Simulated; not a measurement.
System: GaNH₅F, charge 0, singlet. GaNH5F (SMILES N.[F][GaH2]).
B3LYP-D3(BJ)/def2-TZVP minimum from the program:
```
N
H 1 1.0142
H 1 1.0142 2 108.81
H 1 1.0176 2 108.78 3 -118.36
Ga 1 2.1540 2 114.91 3 130.44
F 5 1.8126 1 88.17 2 116.30
H 5 1.5689 6 112.84 4 103.59
H 5 1.5689 7 127.23 6 -148.09
```

Atomisation energy term by term, kcal/mol (programs: the program). Open shells are spin-unrestricted; no spin-orbit coupling. Cores are frozen in correlated methods (noble-gas shells, and filled d and f shells in the p block). No relativity. CBS(X,Y): correlation extrapolated as X^-3, Hartree-Fock from the larger set. A bracket is a step between two methods taken in the basis named. Where a partner has so few electrons that a lower coupled-cluster level is exact, that level stands in.

| term | basis | kcal/mol |
|---|---|---|
| Hartree-Fock | cc-pVQZ | 406.37 |
| CCSD correlation | CBS(cc-pVTZ,cc-pVQZ) | 161.34 |
| (T) | CBS(cc-pVTZ,cc-pVQZ) | 8.09 |
| CCSDT(Q) - CCSD(T) | cc-pVDZ | 0.64 |
| sum: De |  | 576.4 |
